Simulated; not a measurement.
Results of a calculation; reference values are marked as such.
All-electron atom: Pu4+ in [Xe] 4f14 5d10 5f4 6s1 6p6 7s1 (not the ground configuration). Level of theory: scalar-relativistic Kohn-Sham, LDA (Slater exchange, Perdew-Zunger correlation), spin-unpolarised, spherical densities, point nucleus (a radial shooting solver on a logarithmic mesh with Libxc functionals).

Unscreened Slater integrals over Kohn-Sham orbitals (hartree). Empty in this configuration: 6d.

F0(7s,7s): 0.31343
F0(7s,5f): 0.38911
G3(7s,5f): 0.028769
F0(7s,6p): 0.37137
G1(7s,6p): 0.043616
F0(7s,6s): 0.38229
G0(7s,6s): 0.020877
F0(7s,6d): 0.34704
G2(7s,6d): 0.11473
F0(5f,5f): 0.75794
F2(5f,5f): 0.38232
F4(5f,5f): 0.25089
F6(5f,5f): 0.18455
F0(5f,6p): 0.61670
F2(5f,6p): 0.28084
G2(5f,6p): 0.18352
G4(5f,6p): 0.13747
F0(5f,6s): 0.69575
G3(5f,6s): 0.22338
F0(5f,6d): 0.49208
F2(5f,6d): 0.17944
F4(5f,6d): 0.098974
G1(5f,6d): 0.095367
G3(5f,6d): 0.076673
G5(5f,6d): 0.059437
F0(6p,6p): 0.55042
F2(6p,6p): 0.30306
F0(6p,6s): 0.59495
G1(6p,6s): 0.37425
F0(6p,6d): 0.46127
F2(6p,6d): 0.23177
G1(6p,6d): 0.25786
G3(6p,6d): 0.16427
F0(6s,6s): 0.65903
F0(6s,6d): 0.48225
G2(6s,6d): 0.13470
F0(6d,6d): 0.41048
F2(6d,6d): 0.22418
F4(6d,6d): 0.15272

Derived for the open shells (J is the average intra-shell exchange parameter used in DFT+U). 5f: F4/F2 = 0.656, F6/F2 = 0.483, J = (286 F2 + 195 F4 + 250 F6)/6435 = 0.03176 hartree.

Run time: the run behind this took 0.31 s of wall time on one thread (processor not recorded).
